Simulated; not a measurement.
Reactions of C$_{4}$H$_{7}$NO, SMILES `CNC=CC=O`.

Gas-phase electronic energies from the program, PBE0-D4/def2-TZVP geometries. CCSD(T)/CBS adds triple-zeta CCSD(T) − MP2 to the extrapolated MP2 energy (def2 sets, frozen cores). This one scheme is used for every species. Double bonds are as drawn, so ΔE can hold a change between cis and trans. DFT in def2-TZVPP. Each species was taken in one conformer, which may not be the lowest.

```csv
reaction,ωB97X-V (kJ/mol),PBE0-D4 (kJ/mol),r2SCAN-D4 (kJ/mol),CCSD(T)/CBS(def2) (kJ/mol)
`CN/C=C/C=O` + `N=C[SiH3]` → `O=C/N=C\[SiH3]` + `C=CNC`,22,30,30,23
`CN/C=C/C=O` → `CN(C)C#CO`,213,219,233,208
`CN/C=C/C=O` + `N=CF` → `CC(=N)F` + `N/C=C/C=O`,-55,-55,-57,-55
`CN/C=C/C=O` + `OB(O)O` → `O[B-]1(O)OC=CC=[O+]1` + CH₃NH₂,44,51,48,50
`CN/C=C/C=O` + CH₃NH₂ → `CNC=O` + `C=CNC`,-31,-26,-25,-27
`CN/C=C/C=O` → `CCN=C=CO`,119,122,125,111
`CN/C=C/C=O` + NH₃ → `N/C=C/C=O` + CH₃NH₂,15,16,17,17
`CN/C=C/C=O` + `[AlH2][S][SiH3]` → `[CH3][AlH][S][SiH3]` + `N/C=C/C=O`,-70,-73,-76,-75
```

Largest T1 diagnostic: 0.017, for `O[B-]1(O)OC=CC=[O+]1`.

Wall-clock times of runs on species here: PBE0-D4/def2-TZVP vibrational analysis (11 runs), 7.5 s to 3.6 min each. They ran on 2 to 4 threads of various AMD EPYC, Arm Neoverse and Intel Xeon processors (where recorded). Some shared hosts; development build.
